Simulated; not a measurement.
All-electron atom: neutral livermorium in [Rn] 5f14 6d10 7s2 7p4 (a chosen configuration; the ground configuration is not known). Calculated with a radial shooting solver on a logarithmic mesh with Libxc functionals: scalar-relativistic Kohn-Sham, PBE, spin-polarised, spherical densities, finite nucleus; open shells are filled with parallel spins first (spin-orbit coupling, left out, can overturn this in heavy ions); Fermi nuclear charge, rms radius 6.12 fm (estimated from 0.836 A^(1/3) + 0.57 fm).

Local quantities along the radius. ELF = 1/(1 + alpha^2) is the electron localisation function; alpha = (tau - tau_W)/tau_unif compares the Pauli kinetic energy density with that of the uniform gas (summed over spins); s = |grad rho|/(2 (3 pi^2)^(1/3) rho^(4/3)) is the reduced gradient; 4 pi r^2 rho is in e/bohr; -r V(r) is the screened charge that the Kohn-Sham potential of spin up presents (atomic units). tau is taken from the large components.

r (bohr)	ELF	alpha	s	4 pi r^2 rho	-r V(r)
0.0009642	1.000	0.01680	0.9799	82.73	115.1
0.001131	1.000	0.01973	0.9254	94.85	114.9
0.001328	0.999	0.02348	0.8793	107.9	114.7
0.001558	0.999	0.02837	0.8413	121.5	114.5
0.001829	0.999	0.03486	0.8113	135.5	114.2
0.002146	0.998	0.04368	0.7891	149.2	113.9
0.002518	0.997	0.05595	0.7746	162.1	113.6
0.002955	0.995	0.07348	0.7677	173.4	113.2
0.003468	0.990	0.09921	0.7684	182.1	112.7
0.00407	0.981	0.1380	0.7759	187.4	112.1
0.004776	0.962	0.1980	0.7890	188.7	111.5
0.005604	0.921	0.2922	0.8045	185.7	110.8
0.006577	0.838	0.4399	0.8155	178.9	110.0
0.007718	0.695	0.6621	0.8098	169.7	109.0
0.009057	0.521	0.9595	0.7689	160.5	108.0
0.01063	0.385	1.263	0.6766	154.6	106.8
0.01247	0.333	1.417	0.5396	155.4	105.4
0.01464	0.367	1.312	0.4011	165.5	103.9
0.01718	0.479	1.042	0.3116	184.8	102.2
0.02016	0.620	0.7828	0.2877	209.8	100.3
0.02365	0.722	0.6199	0.3145	233.1	98.18
0.02776	0.759	0.5641	0.3704	245.9	95.80
0.03257	0.721	0.6214	0.4354	242.4	93.16
0.03823	0.596	0.8228	0.4808	224.3	90.25
0.04486	0.427	1.159	0.4571	203.0	87.06
0.05264	0.347	1.371	0.3378	194.2	83.59
0.06178	0.422	1.171	0.2156	206.5	79.87
0.07192	0.578	0.8546	0.1953	230.5	76.10
0.0844	0.685	0.6776	0.2604	246.6	71.86
0.09904	0.663	0.7130	0.3571	234.6	67.37
0.1162	0.500	1.0000	0.4133	200.2	62.67
0.1364	0.349	1.366	0.3287	172.8	57.79
0.1601	0.413	1.192	0.1820	174.4	52.88
0.1878	0.609	0.8009	0.1811	191.6	47.94
0.2204	0.699	0.6556	0.2957	188.3	43.03
0.2587	0.619	0.7841	0.4431	150.7	38.25
0.3035	0.386	1.262	0.5017	104.9	33.62
0.3562	0.304	1.512	0.3166	82.32	29.19
0.418	0.504	0.9930	0.1905	82.99	25.07
0.4906	0.646	0.7403	0.2644	83.58	21.12
0.5757	0.608	0.8026	0.3832	71.30	17.46
0.6756	0.492	1.015	0.4600	53.07	14.22
0.7928	0.433	1.145	0.4569	38.74	11.44
0.9303	0.484	1.033	0.4345	29.86	9.101
1.092	0.555	0.8962	0.4667	23.34	7.142
1.281	0.558	0.8895	0.5433	17.35	5.518
1.503	0.511	0.9784	0.6308	12.10	4.214
1.764	0.464	1.075	0.7091	8.092	3.206
2.07	0.452	1.101	0.7750	5.343	2.454
2.43	0.480	1.042	0.8436	3.530	1.903
2.851	0.522	0.9565	0.9516	2.309	1.498
3.346	0.542	0.9193	1.151	1.444	1.186
3.927	0.504	0.9929	1.501	0.8221	0.9260
4.608	0.388	1.257	2.080	0.4093	0.7076
5.407	0.220	1.881	3.042	0.1734	0.5667
6.346	0.083	3.327	4.755	0.06083	0.4830
7.447	0.020	7.034	8.077	0.01697	0.3812
8.739	0.003	18.08	15.00	0.003606	0.2541
10.26	0.000	57.26	30.63	0.0005634	0.1445

On this mesh the ELF has minima near r = 0.012, 0.053, 0.14, 0.36, 0.79, 2.1 bohr, which separate the shells, and maxima near 0.028 (0.76), 0.084 (0.69), 0.22 (0.70), 0.49 (0.65), 1.3 (0.56), 3.3 (0.54).

Run time: the run behind this needed 0.49 s of wall time on one thread (processor not recorded).
